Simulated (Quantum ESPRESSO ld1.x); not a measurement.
Values are calculated unless marked as measured or tabulated.
Rn LV, configuration [Ar] 3d10 4s2 4p2 (the NIST ground configuration). Code: ld1.x of Quantum ESPRESSO 7.5. Model: scalar-relativistic Kohn-Sham, LDA (Slater exchange, Perdew-Wang correlation), spin-polarised, spherical densities, point nucleus; open shells are filled with parallel spins first.

Radial electron density D(r) = 4 pi r^2 rho(r):

r (bohr),D(r) (e/bohr),spin D(r)
0.001512,27.40,0.000142
0.001705,31.92,0.000404
0.001907,36.68,0.000789
0.00215,42.36,0.00143
0.002424,48.66,0.00241
0.002733,55.56,0.00389
0.003081,62.99,0.00612
0.003474,70.88,0.00941
0.003886,78.52,0.0139
0.004382,86.80,0.0207
0.00494,94.93,0.0307
0.00557,102.6,0.0449
0.00628,109.4,0.0650
0.007081,115.1,0.0933
0.007984,119.1,0.132
0.00893,121.2,0.182
0.01007,121.5,0.252
0.01135,120.0,0.345
0.0128,116.9,0.464
0.01443,112.9,0.613
0.01627,109.1,0.792
0.0182,106.8,0.985
0.02052,106.7,1.21
0.02314,110.2,1.43
0.02609,117.6,1.63
0.02941,128.4,1.75
0.03316,140.8,1.76
0.03709,151.8,1.64
0.04182,160.0,1.35
0.04715,162.1,0.928
0.05317,157.1,0.454
0.05994,146.3,0.0830
0.06759,133.2,0.00204
0.0756,123.2,0.323
0.08523,119.1,1.11
0.0961,123.0,2.19
0.1084,132.3,3.13
0.1222,140.5,3.46
0.1377,140.5,2.87
0.1553,128.3,1.56
0.1737,107.1,0.357
0.1959,80.11,0.0536
0.2208,55.93,1.42
0.249,39.23,4.19
0.2807,29.70,7.10
0.3165,23.79,8.69
0.354,18.61,8.29
0.3992,12.55,6.27
0.4501,6.986,3.75
0.5075,3.101,1.76
0.5722,1.069,0.636
0.6451,0.2787,0.174
0.7216,0.06024,0.0393
0.8135,0.008412,0.00576
0.9173,0.0008069,0.000580

D(r) has 3 maxima, at r = 0.00967, 0.0460, 0.130 bohr, and minima at 0.0194, 0.0852 bohr, inside which lie 1.88, 10.95 electrons.

Cost: the calculation behind this took 0.81 s on one thread (processor not recorded).
